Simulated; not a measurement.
CoCl tetraazaporphyrin (C₁₆H₈ClCoN₈), relaxed as a quintet with UKS PBE-D4/def2-SVP, starting from the PBE-D4/def2-SVP geometry of the neutral singlet. Force threshold 0.03 eV/Å.

Single mean-field runs in def2-SVP are fitted with def2-universal-jkfit. At PBE-D4/def2-SVP a singlet of charge 0 lies 1.04 eV below the quintet, each at its own geometry.

Start:

```xyz
34

C    -0.840   -0.918    3.995
C    -1.539    0.250    3.884
C    -1.323    0.741    2.531
N    -1.881    1.856    2.083
C    -1.671    2.280    0.846
C    -2.272    3.499    0.327
C    -1.863    3.619   -0.970
C    -1.009    2.475   -1.250
N    -0.454    2.276   -2.436
C     0.318    1.225   -2.665
C     0.940    0.981   -3.958
C     1.640   -0.186   -3.845
C     1.449   -0.661   -2.484
N     1.984   -1.791   -2.045
C     1.793   -2.202   -0.800
C     2.365   -3.440   -0.292
C     1.954   -3.561    1.005
C     1.130   -2.398    1.295
N     0.554   -2.213    2.473
C    -0.194   -1.146    2.712
N    -0.479   -0.110    1.839
N     1.064   -1.567    0.190
N     0.662    0.226   -1.770
N    -0.882    1.682   -0.122
H    -0.737   -1.599    4.847
H    -2.157    0.776    4.619
H    -2.920    4.148    0.926
H    -2.088    4.393   -1.712
H     0.824    1.655   -4.814
H     2.248   -0.718   -4.585
H     2.998   -4.099   -0.897
H     2.164   -4.345    1.741
Co   -0.014   -0.009   -0.005
Cl   -1.765   -1.122   -0.662
```

Estimate the energy that the relaxation releases and the steps that it takes.

18.3 kcal/mol, in 7 steps; 74 s on 2 threads of AMD EPYC 7R13 on a shared host and a share (18 GiB) of an NVIDIA H100 80GB HBM3. No frequencies were taken in this run, so the end may be a saddle point.

Does the start keep its bonding and symmetry?

By distances, no bond broke or formed. The bond that changes most is N22–Co33, from 1.90 to 2.01 Å (atoms count from 1). Point group C4v at the start, C4v at the end, both within 0.05 Å.

Predict the relaxed structure.


```xyz
34

C    -0.7968   -0.8899    4.0391
C    -1.4990    0.2804    3.9263
C    -1.3431    0.7353    2.5472
N    -1.8800    1.8659    2.0919
C    -1.6933    2.2922    0.8441
C    -2.2339    3.5542    0.3461
C    -1.8234    3.6751   -0.9548
C    -1.0285    2.4883   -1.2589
N    -0.4473    2.2884   -2.4404
C     0.3126    1.2237   -2.6905
C     0.9959    1.0165   -3.9645
C     1.6982   -0.1537   -3.8515
C     1.4464   -0.6695   -2.5086
N     1.9964   -1.7917   -2.0483
C     1.7955   -2.2270   -0.8058
C     2.4303   -3.4294   -0.2725
C     2.0198   -3.5503    1.0284
C     1.1305   -2.4233    1.2970
N     0.5634   -2.2145    2.4838
C    -0.2095   -1.1580    2.7290
N    -0.5625   -0.1592    1.8480
N     1.0120   -1.6447    0.1665
N     0.6007    0.1837   -1.8338
N    -0.9740    1.6692   -0.1523
H    -0.6578   -1.5388    4.9112
H    -2.0752    0.8242    4.6836
H    -2.8403    4.2365    0.9526
H    -2.0114    4.4806   -1.6737
H     0.9270    1.7100   -4.8103
H     2.3446   -0.6528   -4.5824
H     3.1060   -4.0678   -0.8531
H     2.2770   -4.3119    1.7733
Co   -0.4208   -0.2672   -0.1580
Cl   -2.1595   -1.3745   -0.8089
```
Bond lengths: 16 × C–N 1.33 to 1.38 Å; 12 × C–C 1.37 to 1.46 Å; 4 × Co–N 2.01 Å; 1 × Cl–Co 2.16 Å; 8 × C–H 1.10 Å.
